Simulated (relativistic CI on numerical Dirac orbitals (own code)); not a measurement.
## Slater and spin-orbit integrals, Rg⁸⁷⁺

These numbers are calculated, not measured: Dirac-Coulomb-Breit CI, separate exchange-only KLI orbitals for each configuration, a model potential for QED, unscaled Slater integrals (own radial code, finite nucleus).

Slater integrals F^k, G^k are unscaled and averaged over j, outside the closed core [Ne]; ζ comes from projecting the Hamiltonian with its Breit term on Σ l·s of the shell.

- 3s2.3p6.3d6: F^2(3d,3d) = 983110, F^4(3d,3d) = 634550, ζ(3d) = 1.5259e+06 cm⁻¹; <r>(3d) = 0.1036, <r^2>(3d) = 0.01244 (bohr units).
- 3s2.3p5.3d7: ζ(3p) = 1.4325e+07, F^2(3d,3d) = 982530, F^4(3d,3d) = 634150, F^2(3p,3d) = 864890, G^1(3p,3d) = 927750, G^3(3p,3d) = 613120, ζ(3d) = 1.5197e+06 cm⁻¹; <r>(3p) = 0.1111, <r^2>(3p) = 0.01455, <r>(3d) = 0.1036, <r^2>(3d) = 0.01245 (bohr units).
- 3s2.3p4.3d8: F^2(3p,3p) = 841760, ζ(3p) = 1.4328e+07, F^2(3d,3d) = 981930, F^4(3d,3d) = 633730, F^2(3p,3d) = 864650, G^1(3p,3d) = 927840, G^3(3p,3d) = 613070, ζ(3d) = 1.5135e+06 cm⁻¹; <r>(3p) = 0.1112, <r^2>(3p) = 0.01456, <r>(3d) = 0.1037, <r^2>(3d) = 0.01246 (bohr units).

Question: Give the Racah parameters of the d shell in 3s2.3p6.3d6.

Answer: B = F²/49 − 5F⁴/441 = 12869 cm⁻¹ and C = 35F⁴/441 = 50361 cm⁻¹.

Averages of the first 10 configurations, taken without configuration mixing, which lowers the lowest level and can move excited configurations by several eV; other configurations of the list can lie among them:

```json
{"Configuration": "3s2.3p6.3d6", "Parity": "even", "States": "210", "Average energy above the lowest level (eV)": "772.1"}
{"Configuration": "3s2.3p5.3d7", "Parity": "odd", "States": "720", "Average energy above the lowest level (eV)": "2538.6"}
{"Configuration": "3s2.3p4.3d8", "Parity": "even", "States": "675", "Average energy above the lowest level (eV)": "4319.2"}
{"Configuration": "3s.3p6.3d7", "Parity": "even", "States": "240", "Average energy above the lowest level (eV)": "4765.0"}
{"Configuration": "3p6.3d8", "Parity": "even", "States": "45", "Average energy above the lowest level (eV)": "8777.7"}
{"Configuration": "3s.3p5.3d8", "Parity": "odd", "States": "540", "Average energy above the lowest level (eV)": "6528.6"}
{"Configuration": "3s2.3p6.3d5.4s", "Parity": "even", "States": "504", "Average energy above the lowest level (eV)": "5172.5"}
{"Configuration": "3s2.3p6.3d5.4p", "Parity": "odd", "States": "1512", "Average energy above the lowest level (eV)": "6025.4"}
{"Configuration": "3s2.3p4.3d7.4s", "Parity": "even", "States": "3600", "Average energy above the lowest level (eV)": "8692.2"}
{"Configuration": "3s2.3p6.3d5.4d", "Parity": "even", "States": "2520", "Average energy above the lowest level (eV)": "6715.1"}
```

Timing: the run behind this took 2.2 s of wall time on one thread (processor not recorded).
